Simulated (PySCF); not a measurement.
All values below come from PBE-D3(BJ)/def2-TZVP // B3LYP-D3(BJ)/def2-SVP (PySCF).

```python
import json, numpy as np
from pyscf import gto, dft
from fastk import lowrank_exchange
atoms = """
F     -3.532311    -1.198431     0.019621
C     -3.228602    -0.014738    -0.547488
F     -3.550919     0.944510     0.341856
F     -4.038372     0.138049    -1.610321
C     -1.774289     0.058061    -0.947619
C     -0.812519    -0.110272     0.227452
C      0.656130    -0.034124    -0.194162
C      1.628671    -0.202242     0.980094
Si     3.457924    -0.114672     0.503388
H     -1.609565    -0.722540    -1.707356
H     -1.624792     1.030237    -1.443800
H     -1.007165    -1.078319     0.718578
H     -1.022321     0.667109     0.981022
H      0.854622    -0.808407    -0.957303
H      0.839495     0.933585    -0.695373
H      1.451170    -1.170169     1.482377
H      1.436036     0.572031     1.744340
H      3.767724     1.206134    -0.122133
H      3.788517    -1.187677    -0.482082
H      4.320557    -0.288449     1.708911
"""
def scf(charge, spin, dm0=None):
    mol = gto.M(atom=atoms, basis='def2-tzvp', ecp={}, charge=charge, spin=spin, verbose=4, max_memory=5040)
    mf = dft.KS(mol, xc='pbe').density_fit(auxbasis="def2-universal-jkfit")
    mf.disp = 'd3bj'
    mf.grids.level = 3
    mf.conv_tol = 1e-8
    mf.max_cycle = 60
    mf.kernel(dm0)
    if not mf.converged:
        mf = mf.newton().run(mf.mo_coeff, mf.mo_occ).undo_soscf()
    return mf
mf = scf(0, 0)
lowrank_exchange(mf)  # same exchange matrices as the stock routine, built faster for response steps
e, occ = np.ravel(mf.mo_energy), np.ravel(mf.mo_occ)
ev = 27.211386245988
occupied, empty = np.sort(e[occ > 0]) * ev, np.sort(e[occ == 0]) * ev
print("highest occupied levels (eV):", np.round(occupied[-6:], 3))
print("lowest empty levels (eV):", np.round(empty[:6], 3))
res = dict(converged=bool(mf.converged), energy=mf.e_tot, dispersion=float(mf.get_dispersion()) if mf.do_disp() else 0.0, nlc=bool(mf.do_nlc()), nao=mf.mol.nao, cycles=mf.cycles,
           occupied=occupied[-8:].tolist(), empty=empty[:8].tolist(), dipole=mf.dip_moment().tolist(), s2=float(mf.spin_square()[0]),
           mulliken=mf.mulliken_pop(verbose=3)[1].tolist(), meta_lowdin=mf.mulliken_meta(verbose=3)[1].tolist())
mf.grids = dft.gen_grid.Grids(mf.mol).set(level=1).build()  # coarser grid for the response steps
for singlet, n in ((True, 6), (False, 3)):
    td = mf.TDA(); td.singlet = singlet; td.nstates = n; td.conv_tol = 1e-4; td.kernel(); td.analyze(verbose=3)
    res["singlets" if singlet else "triplets"] = dict(e=(td.e * ev).tolist(), converged=np.ravel(td.converged).tolist(), f=td.oscillator_strength().tolist() if singlet else None)
dm = mf.make_rdm1()
res["vertical"] = []
for charge, spin in [(1, 1)]:
    ion = scf(charge, spin, np.array([dm / 2, dm / 2]) if dm.ndim == 2 else dm.sum(0))
    res["vertical"].append(dict(charge=charge, spin=spin, energy=ion.e_tot, converged=bool(ion.converged), s2=float(ion.spin_square()[0]), homo=float(np.ravel(ion.mo_energy)[np.ravel(ion.mo_occ) > 0].max() * ev)))
json.dump(res, open("result.json", "w"))
```

Output (fastk is a local helper that only speeds up exchange builds; the second block of atomic charges is the meta-Löwdin one):

```
nuclear repulsion = 545.732507044641
number of shells = 145
number of NR pGTOs = 519
number of NR cGTOs = 351
basis = def2-tzvp
ecp = {}

******** <class 'pyscf.df.df_jk.DFRKS'> ********
method = DFRKS
initial guess = minao
damping factor = 0
level_shift factor = 0
DIIS = <class 'pyscf.scf.diis.CDIIS'>
diis_start_cycle = 1
diis_space = 8
diis_damp = 0
SCF conv_tol = 1e-08
SCF conv_tol_grad = None
SCF max_cycles = 60
direct_scf = False
XC library pyscf.dft.libxc version 7.1.2
    S. Lehtola, C. Steigemann, M. J. T. Oliveira, and M. A. L. Marques,  SoftwareX 7, 1–5 (2018)
XC functionals = pbe
    J. P. Perdew, K. Burke, and M. Ernzerhof,  Phys. Rev. Lett. 77, 3865 (1996)
    J. P. Perdew, K. Burke, and M. Ernzerhof,  Phys. Rev. Lett. 78, 1396 (1997)
    J. P. Perdew, K. Burke, and M. Ernzerhof,  Phys. Rev. Lett. 77, 3865 (1996)
    J. P. Perdew, K. Burke, and M. Ernzerhof,  Phys. Rev. Lett. 78, 1396 (1997)
radial grids:
    Treutler-Ahlrichs [JCP 102, 346 (1995); DOI:10.1063/1.469408] (M4) radial grids

becke partition: Becke, JCP 88, 2547 (1988); DOI:10.1063/1.454033
grids dens level: 3
symmetrized grids: False
small_rho_cutoff = 0
Initial guess from minao.
tot grids = 240448
Calc dispersion correction with DFTD3.
Parameters: xc=pbe, version=d3bj, atm=False
init E= -786.246598904904
  HOMO = -0.342516547052252  LUMO = -0.04005579220637  gap/eV = 8.23038
cycle= 1 E= -785.526849127314  delta_E= 0.72  |g|= 1.02  |ddm|= 3.39
  HOMO = -0.190407740918563  LUMO = 0.0133045350275938  gap/eV = 5.54329
cycle= 2 E= -785.082020947663  delta_E= 0.445  |g|= 1.92  |ddm|= 1.92
  HOMO = -0.267613096646317  LUMO = -0.00713677907490822  gap/eV = 7.08792
cycle= 3 E= -785.713171052702  delta_E= -0.631  |g|= 0.134  |ddm|= 1.26
  HOMO = -0.275598277565981  LUMO = -0.0111451147882482  gap/eV = 7.19614
cycle= 4 E= -785.716055532292  delta_E= -0.00288  |g|= 0.0781  |ddm|= 0.201
  HOMO = -0.272969257164027  LUMO = -0.0110461071087816  gap/eV = 7.12729
cycle= 5 E= -785.717357529549  delta_E= -0.0013  |g|= 0.015  |ddm|= 0.0773
  HOMO = -0.273532324412371  LUMO = -0.0108919677356312  gap/eV = 7.14681
cycle= 6 E= -785.717410065269  delta_E= -5.25e-05  |g|= 0.00542  |ddm|= 0.0168
  HOMO = -0.273338239521512  LUMO = -0.0107917690132631  gap/eV = 7.14425
cycle= 7 E= -785.71741512862  delta_E= -5.06e-06  |g|= 0.00108  |ddm|= 0.0049
  HOMO = -0.273378340492075  LUMO = -0.0108032538952196  gap/eV = 7.14503
cycle= 8 E= -785.717415329072  delta_E= -2e-07  |g|= 0.000488  |ddm|= 0.00153
  HOMO = -0.273371837876314  LUMO = -0.0108030101185904  gap/eV = 7.14486
cycle= 9 E= -785.717415364365  delta_E= -3.53e-08  |g|= 0.000146  |ddm|= 0.000562
  HOMO = -0.273367097172353  LUMO = -0.0108012731644647  gap/eV = 7.14478
cycle= 10 E= -785.717415367755  delta_E= -3.39e-09  |g|= 4.68e-05  |ddm|= 0.000151
  HOMO = -0.273374798050282  LUMO = -0.0108033757696953  gap/eV = 7.14493
Extra cycle  E= -785.71741536672  delta_E= 1.03e-09  |g|= 8.57e-05  |ddm|= 0.000122
converged SCF energy = -785.71741536672
highest occupied levels (eV): [-8.9   -8.718 -8.256 -8.137 -8.1   -7.439]
lowest empty levels (eV): [-0.294  0.414  0.487  0.649  0.969  0.995]
Calc dispersion correction with DFTD3.
Parameters: xc=pbe, version=d3bj, atm=False
Dipole moment(X, Y, Z, Debye):  1.50357,  0.03504, -0.14576
 ** Mulliken atomic charges  **
charge of    0F =     -0.14132
charge of    1C =      0.40128
charge of    2F =     -0.14131
charge of    3F =     -0.13457
charge of    4C =     -0.21677
charge of    5C =     -0.22774
charge of    6C =     -0.20718
charge of    7C =     -0.27709
charge of    8Si =      0.14025
charge of    9H =      0.11463
charge of   10H =      0.11465
charge of   11H =      0.11055
charge of   12H =      0.11063
charge of   13H =      0.10409
charge of   14H =      0.10404
charge of   15H =      0.11524
charge of   16H =      0.11522
charge of   17H =     -0.02925
charge of   18H =     -0.02925
charge of   19H =     -0.02609
 ** Mulliken atomic charges  **
charge of    0F =     -0.26460
charge of    1C =      0.74385
charge of    2F =     -0.26460
charge of    3F =     -0.26237
charge of    4C =     -0.24864
charge of    5C =     -0.19987
charge of    6C =     -0.18810
charge of    7C =     -0.42710
charge of    8Si =      0.42411
charge of    9H =      0.13017
charge of   10H =      0.13017
charge of   11H =      0.11285
charge of   12H =      0.11284
charge of   13H =      0.10336
charge of   14H =      0.10336
charge of   15H =      0.12080
charge of   16H =      0.12080
charge of   17H =     -0.08421
charge of   18H =     -0.08421
charge of   19H =     -0.07861
tot grids = 75408

******** <class 'pyscf.tdscf.rks.TDA'> for <class 'pyscf.df.df_jk.DFRKS'> ********
nstates = 6 singlet
deg_eia_thresh = 1.000e-03
wfnsym = None
conv_tol = 0.0001
eigh lindep = 1e-12
eigh level_shift = 0
eigh max_cycle = 100

Excitation energies (eV)
[7.33683814 7.89401166 7.91874034 7.96099953 7.99564242 8.09259872]

** Singlet excitation energies and oscillator strengths **
Excited State   1:      7.33684 eV    168.99 nm  f=0.0708
Excited State   2:      7.89401 eV    157.06 nm  f=0.0015
Excited State   3:      7.91874 eV    156.57 nm  f=0.0012
Excited State   4:      7.96100 eV    155.74 nm  f=0.0113
Excited State   5:      7.99564 eV    155.06 nm  f=0.0021
Excited State   6:      8.09260 eV    153.21 nm  f=0.0192

******** <class 'pyscf.tdscf.rks.TDA'> for <class 'pyscf.df.df_jk.DFRKS'> ********
nstates = 3 triplet
deg_eia_thresh = 1.000e-03
wfnsym = None
conv_tol = 0.0001
eigh lindep = 1e-12
eigh level_shift = 0
eigh max_cycle = 100

Excitation energies (eV)
[6.91309117 7.56755299 7.60635406]

** Triplet excitation energies and oscillator strengths **
Excited State   1:      6.91309 eV    179.35 nm  f=0.0000
Excited State   2:      7.56755 eV    163.84 nm  f=0.0000
Excited State   3:      7.60635 eV    163.00 nm  f=0.0000

nuclear repulsion = 545.732507044641
number of shells = 145
number of NR pGTOs = 519
number of NR cGTOs = 351
basis = def2-tzvp
ecp = {}

******** <class 'pyscf.df.df_jk.DFUKS'> ********
method = DFUKS
initial guess = minao
damping factor = 0
level_shift factor = 0
DIIS = <class 'pyscf.scf.diis.CDIIS'>
diis_start_cycle = 1
diis_space = 8
diis_damp = 0
SCF conv_tol = 1e-08
SCF conv_tol_grad = None
SCF max_cycles = 60
direct_scf = False
number electrons alpha = 41  beta = 40
XC library pyscf.dft.libxc version 7.1.2
    S. Lehtola, C. Steigemann, M. J. T. Oliveira, and M. A. L. Marques,  SoftwareX 7, 1–5 (2018)
XC functionals = pbe
    J. P. Perdew, K. Burke, and M. Ernzerhof,  Phys. Rev. Lett. 77, 3865 (1996)
    J. P. Perdew, K. Burke, and M. Ernzerhof,  Phys. Rev. Lett. 78, 1396 (1997)
    J. P. Perdew, K. Burke, and M. Ernzerhof,  Phys. Rev. Lett. 77, 3865 (1996)
    J. P. Perdew, K. Burke, and M. Ernzerhof,  Phys. Rev. Lett. 78, 1396 (1997)
radial grids:
    Treutler-Ahlrichs [JCP 102, 346 (1995); DOI:10.1063/1.469408] (M4) radial grids

becke partition: Becke, JCP 88, 2547 (1988); DOI:10.1063/1.454033
grids dens level: 3
symmetrized grids: False
small_rho_cutoff = 0
tot grids = 240448
Calc dispersion correction with DFTD3.
Parameters: xc=pbe, version=d3bj, atm=False
init E= -785.71741536672
  alpha nocc = 41  HOMO = -0.273363182632438  LUMO = -0.0108004389179657
  beta  nocc = 40  HOMO = -0.29766655521493  LUMO = -0.27336318263244

WARN: HOMO -0.273363182632438 >= LUMO -0.27336318263244

cycle= 1 E= -785.297378971444  delta_E= 0.42  |g|= 0.252  |ddm|= 0.482
  alpha nocc = 41  HOMO = -0.459135295814205  LUMO = -0.232109506939352
  beta  nocc = 40  HOMO = -0.461617964713334  LUMO = -0.458851831266297

WARN: HOMO -0.459135295814205 >= LUMO -0.458851831266297

cycle= 2 E= -784.894331803066  delta_E= 0.403  |g|= 0.781  |ddm|=    1
  alpha nocc = 41  HOMO = -0.482702031995458  LUMO = -0.178535077140054

WARN: beta  nocc = 40  HOMO -0.480063300182732 >= LUMO -0.479247442452279

WARN: HOMO -0.480063300182732 >= LUMO -0.479247442452279

cycle= 3 E= -785.311058597512  delta_E= -0.417  |g|= 0.259  |ddm|= 0.834
  alpha nocc = 41  HOMO = -0.479611872730261  LUMO = -0.177127627526084
  beta  nocc = 40  HOMO = -0.478329378269943  LUMO = -0.465922097800292
  HOMO = -0.47832937827  LUMO = -0.4659220978  gap/eV = 0.33762
cycle= 4 E= -785.343301238718  delta_E= -0.0322  |g|= 0.0645  |ddm|= 0.383
  alpha nocc = 41  HOMO = -0.47178164862524  LUMO = -0.16869703983659
  beta  nocc = 40  HOMO = -0.469402241597597  LUMO = -0.461298886484505
  HOMO = -0.469402241598  LUMO = -0.461298886485  gap/eV = 0.22050
cycle= 5 E= -785.341719829711  delta_E= 0.00158  |g|= 0.0722  |ddm|= 0.223
  alpha nocc = 41  HOMO = -0.473340680751878  LUMO = -0.170769797678424
  beta  nocc = 40  HOMO = -0.471336917794501  LUMO = -0.460863550879047
  HOMO = -0.471336917795  LUMO = -0.460863550879  gap/eV = 0.28499
cycle= 6 E= -785.346574173854  delta_E= -0.00485  |g|= 0.0362  |ddm|= 0.138
  alpha nocc = 41  HOMO = -0.470912151373752  LUMO = -0.170209403586242
  beta  nocc = 40  HOMO = -0.469281588701282  LUMO = -0.461823930214147
  HOMO = -0.469281588701  LUMO = -0.461823930214  gap/eV = 0.20293
cycle= 7 E= -785.347063353374  delta_E= -0.000489  |g|= 0.0176  |ddm|= 0.0612
  alpha nocc = 41  HOMO = -0.473364178322133  LUMO = -0.171159683110262
  beta  nocc = 40  HOMO = -0.471545259606894  LUMO = -0.462121318287414
  HOMO = -0.471545259607  LUMO = -0.462121318287  gap/eV = 0.25644
cycle= 8 E= -785.347298077937  delta_E= -0.000235  |g|= 0.00788  |ddm|= 0.0434
  alpha nocc = 41  HOMO = -0.473055859331724  LUMO = -0.171058960458914
  beta  nocc = 40  HOMO = -0.471240885335823  LUMO = -0.462265986442133
  HOMO = -0.471240885336  LUMO = -0.462265986442  gap/eV = 0.24422
cycle= 9 E= -785.347342966262  delta_E= -4.49e-05  |g|= 0.00272  |ddm|= 0.0104
  alpha nocc = 41  HOMO = -0.472806363784115  LUMO = -0.170915781817152
  beta  nocc = 40  HOMO = -0.470981222460811  LUMO = -0.462238608156137
  HOMO = -0.470981222461  LUMO = -0.462238608156  gap/eV = 0.23790
cycle= 10 E= -785.34734988596  delta_E= -6.92e-06  |g|= 0.000625  |ddm|= 0.00411
  alpha nocc = 41  HOMO = -0.472774727782162  LUMO = -0.170897380785529
  beta  nocc = 40  HOMO = -0.470944303996488  LUMO = -0.462221296910183
  HOMO = -0.470944303996  LUMO = -0.46222129691  gap/eV = 0.23737
cycle= 11 E= -785.347350046314  delta_E= -1.6e-07  |g|= 0.000387  |ddm|= 0.00109
  alpha nocc = 41  HOMO = -0.472750945334272  LUMO = -0.170893949467571
  beta  nocc = 40  HOMO = -0.470921619299423  LUMO = -0.462226131591073
  HOMO = -0.470921619299  LUMO = -0.462226131591  gap/eV = 0.23662
cycle= 12 E= -785.347350117008  delta_E= -7.07e-08  |g|= 0.000162  |ddm|= 0.000569
  alpha nocc = 41  HOMO = -0.47274974490486  LUMO = -0.17088835327878
  beta  nocc = 40  HOMO = -0.470919333993391  LUMO = -0.462215474848035
  HOMO = -0.470919333993  LUMO = -0.462215474848  gap/eV = 0.23684
cycle= 13 E= -785.347350115917  delta_E= 1.09e-09  |g|= 0.000117  |ddm|= 0.000186
  alpha nocc = 41  HOMO = -0.472761861479547  LUMO = -0.170896245376121
  beta  nocc = 40  HOMO = -0.470930963901824  LUMO = -0.462224243013997
  HOMO = -0.470930963902  LUMO = -0.462224243014  gap/eV = 0.23692
cycle= 14 E= -785.347350126924  delta_E= -1.1e-08  |g|= 3.91e-05  |ddm|= 0.000184
  alpha nocc = 41  HOMO = -0.472767715376741  LUMO = -0.170897863575858
  beta  nocc = 40  HOMO = -0.470936113565878  LUMO = -0.462224775433371
  HOMO = -0.470936113566  LUMO = -0.462224775433  gap/eV = 0.23705
cycle= 15 E= -785.347350127704  delta_E= -7.79e-10  |g|= 1.86e-05  |ddm|= 3.78e-05
  alpha nocc = 41  HOMO = -0.472759871442953  LUMO = -0.170891970380695
  beta  nocc = 40  HOMO = -0.470927826592947  LUMO = -0.462221392435669
  HOMO = -0.470927826593  LUMO = -0.462221392436  gap/eV = 0.23691
Extra cycle  E= -785.347350119431  delta_E= 8.27e-09  |g|= 9.85e-05  |ddm|= 0.000161
converged SCF energy = -785.347350119431  <S^2> = 0.75137585  2S+1 = 2.0013754
```

Cost: roughly 10 core-minutes.
